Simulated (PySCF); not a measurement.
Compound: C₃H₆O₂Si.
Structure used (PBE0-D3(BJ)/def2-SVP), in Å, numbered top down from 1:
```
atom  x, y, z in Å
C1     2.2889   -0.0270   -0.8156
C2     1.3035   -0.4527   -0.0173
Si3   -0.1158    0.6166    0.5341
C4    -1.7387   -0.3684    0.1826
O5    -1.7599   -1.5471   -0.0633
O6    -2.8547    0.3707    0.2697
H7     2.3241    0.9984   -1.2016
H8     3.1087   -0.6841   -1.1268
H9     1.3157   -1.4966    0.3211
H10   -0.1227    1.9167   -0.1981
H11   -0.1058    0.8741    2.0066
H12   -3.6031   -0.2290    0.1000
```

Jobs on this species (12 atoms, 54 electrons) with PySCF (density fitting). Hardware of each: an Arm Neoverse V1 with one thread, no GPU (shared host). The host was shared with other jobs, so the times are rough. Peak memory is the resident size of the whole Python process, interpreter and libraries included.

```csv
level and settings,work,basis functions,SCF cycles,wall time,peak memory
"PBE0-D3(BJ)/def2-SVP, grid level 1",geometry optimisation from a GFN2-xTB start shaken at random,118,?,?,?
"delta-SCF UKS SCAN, def2-TZVP on the ionised atom, pcseg-1 elsewhere, spin-free X2C","ΔSCF core ionisation, 7 holes",137,121,37 s,0.49 GiB
"delta-SCF UKS SCAN, pcX-2 on the ionised atom, pcseg-1 elsewhere, spin-free X2C","ΔSCF core ionisation, 7 holes",160,125,38 s,0.54 GiB
"delta-SCF UKS PBE, pcX-2 on the ionised atom, pcseg-1 elsewhere, spin-free X2C","ΔSCF core ionisation, 7 holes",160,125,25 s,0.54 GiB
"delta-SCF UKS B3LYP, pcX-2 on the ionised atom, pcseg-1 elsewhere, spin-free X2C","ΔSCF core ionisation, 7 holes",160,115,50 s,0.60 GiB
"delta-SCF UKS SCAN, pcX-1 on the ionised atom, pcseg-1 elsewhere, spin-free X2C","ΔSCF core ionisation, 7 holes",140,124,33 s,0.49 GiB
"delta-SCF UKS SCAN, pcX-2 on the ionised atom, pcseg-1 elsewhere, non-relativistic","ΔSCF core ionisation, 7 holes",160,123,38 s,0.56 GiB
"delta-SCF UKS PBE0, pcX-2 on the ionised atom, pcseg-1 elsewhere, spin-free X2C","ΔSCF core ionisation, 7 holes",160,115,49 s,0.65 GiB
```

Task: Fill in the missing figures.

Result: 
- PBE0-D3(BJ)/def2-SVP, grid level 1; geometry optimisation from a GFN2-xTB start shaken at random: 57 s, 0.50 GiB, 91 SCF cycles

Task: What do all jobs in the table cost together?

Result: About 5.5 min; the longest takes about 17 % of that, and about 2.3 times as long as the shortest.
